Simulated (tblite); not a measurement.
Computed values, GFN2-xTB/tblite, gas phase, harmonic and unscaled. This tight-binding method is rough: wavenumbers can miss measured ones by several per cent, in bad cases by 10 to 20. Modes of hydrogen on silicon can be 10 to 20 % off. One conformer each. Open shells enter through the occupations alone, without spin polarisation, and single modes of such species can be off by tens of per cent. Thermal functions are those of the rigid rotor and harmonic oscillator, without mixing of conformers.

Question: Order these by their zero-point energy, highest first (kcal/mol).
A. `C=CC[C@H](C)[SiH2]N=C`
B. `C(OC)[SiH]([SiH3])[SiH3]`
C. `C[C](CF)[C@H](Cl)CCl` [radical]
D. `CC1=C[SiH2][C@@H](C)NC1`
E. `C=C([SiH2]N)C(=O)CC(N)=O`
F. `COC1=CS[SiH2][SiH2]1`
G. `O=CN1CCC[Si@@H]1O`

Answer: D (109.8), A (107.3), E (91.6), G (82.0), B (77.6), C (73.3), F (61.1).

| SMILES | atoms | mass (u) | symmetry number | modes under 300 cm⁻¹ | ZPE (kcal/mol) | S translation (cal/(mol K)) | S rotation | S vibration | S spin | S | Cp |
| --- | --- | --- | --- | --- | --- | --- | --- | --- | --- | --- | --- |
| CC1=C[SiH2][C@@H](C)NC1 | 21 | 127.08 | 1 | 7 | 109.8 | 40.5 | 28.9 | 25.7 | 0.0 | 95.0 | 39.7 |
| C=CC[C@H](C)[SiH2]N=C | 21 | 127.08 | 1 | 9 | 107.3 | 40.5 | 29.2 | 34.6 | 0.0 | 104.2 | 42.3 |
| C=C([SiH2]N)C(=O)CC(N)=O | 20 | 158.05 | 1 | 10 | 91.6 | 41.1 | 30.3 | 41.7 | 0.0 | 113.2 | 47.8 |
| O=CN1CCC[Si@@H]1O | 17 | 131.04 | 1 | 7 | 82.0 | 40.5 | 28.8 | 23.8 | 0.0 | 93.2 | 35.5 |
| COC[SiH]([SiH3])[SiH3] | 18 | 136.02 | 1 | 9 | 77.6 | 40.7 | 29.6 | 42.0 | 0.0 | 112.3 | 44.3 |
| C[C](CF)[C@H](Cl)CCl | 16 | 157.00 | 1 | 9 | 73.3 | 41.1 | 30.1 | 33.8 | 1.4 | 106.3 | 36.1 |
| COC1=CS[SiH2][SiH2]1 | 15 | 147.98 | 1 | 6 | 61.1 | 40.9 | 29.4 | 26.0 | 0.0 | 96.4 | 38.7 |

Entropies and Cp are for 298.15 K and 1 bar.

Time and hardware: 7 timed runs behind this (GFN2-xTB harmonic vibrations; inputs of 15 to 21 atoms) took 0.63 to 1.5 s of wall time each (median 0.85 s), on one thread of various Arm Neoverse and Intel Xeon processors. The hosts were shared with other jobs.
